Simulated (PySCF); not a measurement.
Lowest triplet excitation (TDA) (eV) of eight silicon and germanium compounds: TDDFT-PBE beside TDDFT-ωB97X, computed with PySCF for isolated molecules in the bases named; differences from unrounded values. The eight are the first of their class met in an unordered collection, after screening for sound electronic states; none was chosen by its value. Each molecule has one DFT geometry for both levels.

| molecule | basis | TDDFT-ωB97X | TDDFT-PBE | difference |
|---|---|---|---|---|
| CH7BO2Si, SMILES COB(O)[SiH3] | def2-SVPD | 5.65 | (withheld) | (withheld) |
| C3H5FSi, SMILES FC=C=C[SiH3] | def2-SVPD | 4.20 | 3.72 | -0.48 |
| methylsilylboronic acid (CH₇BO₂Si), SMILES C[SiH2]B(O)O | def2-SVPD | 5.70 | 5.18 | -0.52 |
| H6OSeSi2, SMILES [SiH3]O[Se][SiH3] | def2-SVPD | 2.81 | 2.54 | -0.28 |
| CH4ClFOSi2, SMILES [Si@@H](C([SiH3])=O)(Cl)F | def2-SVPD | 1.83 | (withheld) | (withheld) |
| C₂H₈FNSi₂, SMILES N[Si@H]1[SiH2]C[C@@H]1F | def2-SVPD | 5.23 | (withheld) | (withheld) |
| H7NO2Si2, SMILES N[Si@H](O)O[SiH3] | def2-SVPD | 7.15 | 5.75 | -1.40 |
| Si(H)2(SeH)2 (H₄Se₂Si), SMILES [SeH][SiH2][SeH] | def2-SVPD | 4.79 | 4.14 | -0.66 |

Fill in the missing entries. (An estimate is asked for; the answer gives what the named calculation found.)


- CH7BO2Si, SMILES COB(O)[SiH3], TDDFT-PBE: 5.04
- CH7BO2Si, SMILES COB(O)[SiH3], difference: -0.61
- C₂H₈FNSi₂, SMILES N[Si@H]1[SiH2]C[C@@H]1F, TDDFT-PBE: 4.42
- C₂H₈FNSi₂, SMILES N[Si@H]1[SiH2]C[C@@H]1F, difference: -0.81
- CH4ClFOSi2, SMILES [Si@@H](C([SiH3])=O)(Cl)F, TDDFT-PBE: 1.65
- CH4ClFOSi2, SMILES [Si@@H](C([SiH3])=O)(Cl)F, difference: -0.18

TDDFT-PBE lies below TDDFT-ωB97X in 8 and above it in 0 of the eight; the mean signed difference is -0.62 and the largest -1.40 eV.
